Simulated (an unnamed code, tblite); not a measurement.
Cost and result up the ladder for Ge₁₀H₁₆, a cluster cut from cubic germanium (26 atoms). Charge 0, multiplicity 1. Geometry: PBE-D4/def2-SVP.

Cartesian coordinates in Å:
```
Ge -1.104 -2.458 0.841
Ge 0.355 -1.051 -2.597
Ge -2.574 0.911 -0.722
Ge -0.356 1.050 2.597
Ge 1.106 2.458 -0.838
Ge 2.573 -0.910 0.719
Ge -1.667 -1.301 -1.241
Ge 0.557 -1.161 2.084
Ge 2.020 0.250 -1.363
Ge -0.916 2.214 0.519
H -0.538 -3.873 0.521
H -2.386 -2.644 1.706
H 0.933 -2.454 -2.945
H 0.009 -0.334 -3.935
H -3.874 0.765 0.124
H -2.947 1.651 -2.041
H -1.630 0.903 3.482
H 0.688 1.879 3.401
H 0.771 3.220 -2.154
H 2.164 3.294 -0.060
H 3.173 -2.312 0.401
H 3.647 -0.101 1.505
H -2.728 -2.130 -2.030
H 0.913 -1.902 3.411
H 3.308 0.410 -2.231
H -1.498 3.625 0.848
```

The unnamed code on 2 threads of AMD EPYC 7R13 on a shared host and a share (18 GiB) of an NVIDIA H100 80GB HBM3; xTB runs through tblite on one thread. Times are rough, summed over both states, and most runs start from the orbitals of an earlier one. PBE0-D4/def2-TZVP serves as the yardstick here, not as an exact answer. The other state is a triplet.

The xTB rows come from tblite. Single mean-field runs in def2-TZVP are fitted with def2-universal-jkfit. HOMO above LUMO, or a gap near zero within one spin, warns that the state may not be the lowest or that an electron is smeared out.

xTB has no spin-polarisation term.

```tsv
level	functions	vertical triplet (eV)	difference from PBE0-D4/def2-TZVP (eV)	remarks
PBE-D4/def2-TZVP (with forces)	576	4.83	-0.58	gap within one spin near zero (triplet)
GFN2-xTB	106	4.51	-0.90	–
GFN1-xTB	122	3.41	-2.01	–
PBE0-D4/def2-TZVP (with forces)	576	5.42	0.00	–
```

Task: Estimate how long each takes.

Result: PBE-D4/def2-TZVP (with forces) 35 s; PBE0-D4/def2-TZVP (with forces) 42 s. On shared hardware such times vary by a factor of up to 3.

Wall-clock times with 26 atoms in the input: PBE-D4/def2-TZVP single point in the unnamed code (2 runs), 11 to 25 s each on one NVIDIA H100 GPU, with 2 threads; PBE0-D4/def2-TZVP single point in the unnamed code (2 runs), 13 to 29 s each on one NVIDIA H100 GPU, with 2 threads. They ran on 2 threads of AMD EPYC 7R13, plus one NVIDIA H100 GPU. The machines and some GPUs were shared, and the unnamed code was a development build.
